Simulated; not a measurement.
Correlation energies from several functionals, in hartree. Species: Zn [Ar] 3d10 4s2; Ag+ [Kr] 4d10; Cd [Kr] 4d10 5s2; Og [Rn] 5f14 6d10 7s2 7p6. Method: non-relativistic Kohn-Sham, exchange-only PBE, spin-polarised, spherical densities, point nucleus; computed with a radial shooting solver on a logarithmic mesh with Libxc functionals. Every spin shell is full or empty, so the densities are truly spherical. Functionals are evaluated on that one density, not self-consistently.

| functional | Zn | Ag+ | Cd | Og |
|---|---|---|---|---|
| PW92 | -2.6508 | -4.4087 | -4.5483 | -12.883 |
| PZ | -2.6467 | -4.4064 | -4.5465 | -12.904 |
| Wigner | -1.5837 | -2.4680 | -2.5589 | -6.4035 |
| Chachiyo | -2.6098 | -4.3495 | -4.4872 | -12.758 |
| PBE | -1.3988 | -2.4536 | -2.5314 | -7.8542 |
| LYP | -1.4290 | -2.3435 | -2.4232 | -6.5790 |
| PW91 | -1.5190 | -2.6506 | -2.7345 | -8.3862 |
| TPSS | -1.4032 | -2.4554 | -2.5342 | -7.8486 |
| revTPSS | -1.4275 | -2.4847 | -2.5669 | -7.9033 |
| r2SCAN | -1.4325 | -2.4614 | -2.5530 | -7.9088 |

Cost: 4 timed runs behind this took 0.27 to 0.54 s of wall time each, on one thread (processor not recorded).
